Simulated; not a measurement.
Species: CH$_{3}$F$_{3}$Sn, net charge 0, singlet state. SMILES: [CH3][Sn]([F])([F])[F]

Atoms: C1, Sn2, F3, F4, F5, H6, H7, H8. Bonds: C1-Sn2, C1-H6, C1-H7, C1-H8, Sn2-F3, Sn2-F4, Sn2-F5.

Optimised bond lengths (Å) and angles (degrees) at several levels: PBE/def2-TZVP with the program; r2SCAN/def2-TZVP with the program; B3LYP-D3(BJ)/def2-TZVP with the program.

```csv
coordinate,PBE/def2-TZVP,r2SCAN/def2-TZVP,B3LYP-D3(BJ)/def2-TZVP
C1-Sn2,2.130,2.110,2.124
C1-H6,1.095,1.088,1.087
Sn2-F3,1.927,1.903,1.913
Sn2-C1-H6,108.0,108.3,108.1
H6-C1-H7,110.9,110.6,110.8
C1-Sn2-F3,114.0,114.3,114.2
F3-Sn2-F4,104.6,104.2,104.4
```
